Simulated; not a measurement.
Results of a calculation; reference values are marked as such.
Species: Fm. Configuration: [Rn] 5f12 7s2. Code: a radial shooting solver on a logarithmic mesh with Libxc functionals. Model: scalar-relativistic Kohn-Sham, LDA (Slater exchange, VWN5 correlation), spin-polarised, spherical densities, finite nucleus; open shells are filled with parallel spins first (spin-orbit coupling, left out, can overturn this in heavy ions); Fermi nuclear charge, rms radius 5.89 fm (estimated from 0.836 A^(1/3) + 0.57 fm).

Radial electron density D(r) = 4 pi r^2 rho(r):

r (bohr),D(r) (e/bohr),spin D(r)
0.002288,82.95,-0.00000101
0.003201,109.0,-0.00000137
0.00448,133.1,-0.00000191
0.006319,147.6,-0.00000310
0.008842,145.7,-0.00000681
0.01237,132.9,-0.0000204
0.01731,131.7,-0.0000705
0.02442,163.3,-0.000235
0.03418,199.4,-0.000494
0.04782,186.1,0.000976
0.06692,159.9,0.0171
0.09365,190.5,0.0966
0.1321,173.6,0.324
0.1848,126.8,0.583
0.2587,147.3,0.418
0.362,91.17,-0.00381
0.5106,52.25,0.697
0.7145,45.86,2.02
0.9998,25.91,1.96
1.399,13.62,0.955
1.958,5.253,0.256
2.762,1.567,0.0397
3.864,0.6679,0.00116
5.407,0.2266,-0.00344
7.567,0.03250,-0.000995
10.67,0.001297,-0.0000633

D(r) has 4 maxima, at r = 0.00718, 0.0373, 0.106, 0.255 bohr, and minima at 0.0151, 0.0659, 0.185 bohr, inside which lie 1.82, 10.68, 30.35 electrons.

The calculation behind this took 0.51 s (wall time) on one thread (processor not recorded).
